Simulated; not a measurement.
All-electron atom: Fr43+ in [Kr] 4d8 (the NIST ground configuration).

Method: scalar-relativistic Kohn-Sham, PBE, spin-polarised, spherical densities, finite nucleus; open shells are filled with parallel spins first (spin-orbit coupling, left out, can overturn this in heavy ions); Fermi nuclear charge, rms radius 5.6951 fm; computed with a radial shooting solver on a logarithmic mesh with Libxc functionals.

Energy parts (hartree):
| part | energy |
|---|---|
| total | -23072.1663 |
| kinetic | 26713.4634 |
| electron-nucleus | -54670.1616 |
| Hartree | 5232.4492 |
| exchange-correlation | -347.9174 |

Orbitals (lengths in bohr, moments of r in powers of bohr; r(max) is where P^2 peaks):
| orbital | occ. | eigenvalue (hartree) | <1/r> | r(max) |
|---|---|---|---|---|
| 1s up | 1 | -3794.504 | 111.3 | 0.008955 |
| 1s down | 1 | -3794.502 | 111.3 | 0.008955 |
| 2s up | 1 | -752.8165 | 26.20 | 0.05254 |
| 2s down | 1 | -752.7203 | 26.21 | 0.05254 |
| 2p up | 3 | -647.7167 | 22.50 | 0.04427 |
| 2p down | 3 | -647.6356 | 22.50 | 0.04426 |
| 3s up | 1 | -238.5427 | 9.774 | 0.1479 |
| 3s down | 1 | -238.4965 | 9.774 | 0.1479 |
| 3p up | 3 | -208.7883 | 8.721 | 0.1491 |
| 3p down | 3 | -208.7368 | 8.722 | 0.1491 |
| 3d up | 5 | -181.1422 | 8.133 | 0.1215 |
| 3d down | 5 | -181.0627 | 8.133 | 0.1216 |
| 4s up | 1 | -103.9328 | 4.583 | 0.3190 |
| 4s down | 1 | -103.7193 | 4.582 | 0.3189 |
| 4p up | 3 | -93.24618 | 4.170 | 0.3337 |
| 4p down | 3 | -93.03740 | 4.168 | 0.3337 |
| 4d up | 5 | -82.37507 | 3.878 | 0.3294 |
| 4d down | 3 | -82.16525 | 3.876 | 0.3294 |
| 5s up | 0 | -57.44701 | 2.560 | 0.5852 |
| 5s down | 0 | -57.35396 | 2.557 | 0.5857 |
| 5p up | 0 | -52.78102 | 2.373 | 0.6170 |
| 5p down | 0 | -52.69545 | 2.370 | 0.6175 |

The highest occupied level is 4d down at -2235.8 eV. The spin density at the nucleus is -34.14 e/bohr^3 (1s -4.12, 2s -40.25, 3s -0.20, 4s 10.43). Spin moment in Bohr magnetons: 2.

The calculation behind this needed 0.21 s of wall time on one thread (processor not recorded).
